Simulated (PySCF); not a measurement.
# How the method moves the HOMO and LUMO of `Oc1ccccc1F`

C6H5FO.
Atom-mapped SMILES: `[OH:1][c:2]1[cH:3][cH:4][cH:5][cH:6][c:7]1[F:8]` (hydrogens: H9 on O1; H10 on C3; H11 on C4; H12 on C5; H13 on C6)

Structure used (PBE0-D3(BJ)/def2-SVP), in Å, numbered top down from 1:
```xyz
13
C6H5FO angstrom
O      2.3350   -0.0403   -0.4303
C      1.0160   -0.2607   -0.2882
C      0.4205   -1.4032   -0.8222
C     -0.9491   -1.6151   -0.6706
C     -1.7413   -0.6939    0.0133
C     -1.1568    0.4528    0.5544
C      0.2027    0.6490    0.3967
F      0.8094    1.7389    0.9013
H      2.5485    0.7949    0.0050
H      1.0541   -2.1146   -1.3550
H     -1.4006   -2.5145   -1.0945
H     -2.8133   -0.8628    0.1291
H     -1.7396    1.1996    1.0968
```

Basis pcSseg-1 throughout (PySCF), one geometry. Isolated species at its PBE0-D3(BJ)/def2-SVP geometry (one conformer only).

How do the orbital energies, the gap and the dipole change with the method?

```
  method           kind  HOMO (eV)  LUMO (eV)  gap (eV)  μ (D)  SCF cycles
   B97-D            GGA      -5.55      -1.14      4.42   0.55          15
     PBE            GGA      -5.59      -1.22      4.37   0.51          15
     KT3            GGA      -5.61      -1.15      4.46   0.51          16
     KT2            GGA      -5.64      -1.20      4.43   0.53          16
     LDA            LDA      -5.81      -1.48      4.34   0.57          15
   B3LYP  global hybrid      -6.48      -0.55      5.93   0.70          14
    PBE0  global hybrid      -6.71      -0.37      6.34   0.72          14
mPW1PW91  global hybrid      -6.74      -0.40      6.34   0.74          14
      HF   Hartree–Fock      -8.89       3.18     12.07   1.21          12
```

The HOMO spans 3.34 eV, from B97-D down to HF, and the gap runs from 4.34 eV (LDA) to 12.07 eV (HF). Over the methods B97-D (0 %), PBE (0 %), KT3 (0 %), KT2 (0 %), LDA (0 %), B3LYP (20 %), PBE0 (25 %), mPW1PW91 (25 %), HF (100 %), a straight line through the gap against the share of exact exchange rises by 0.77 eV for each 10 % (correlation coefficient 1.000). The dipole ranges from 0.51 D (PBE) to 1.21 D (HF). This basis has no diffuse functions.

The vertical ΔSCF ionisation energy at CAM-B3LYP/def2-SVPD is 8.79 eV; −ε(HOMO) comes closest to it with HF (8.89 eV).

Run times: 10 timed runs behind this (inputs of 13 atoms) took 8.5 s to 1.9 min of wall time each (median 22 s), on one thread (processor not recorded). Of these: HF/pcSseg-1 NMR shielding, 8.5 s; PBE0/pcSseg-1 NMR shielding, 16 s; LDA/pcSseg-1 NMR shielding, 20 s; B97-D/pcSseg-1 NMR shielding, 24 s; KT2/pcSseg-1 NMR shielding, 26 s; TDDFT CAM-B3LYP/def2-SVPD, 1.9 min. This isn't a like-for-like benchmark.
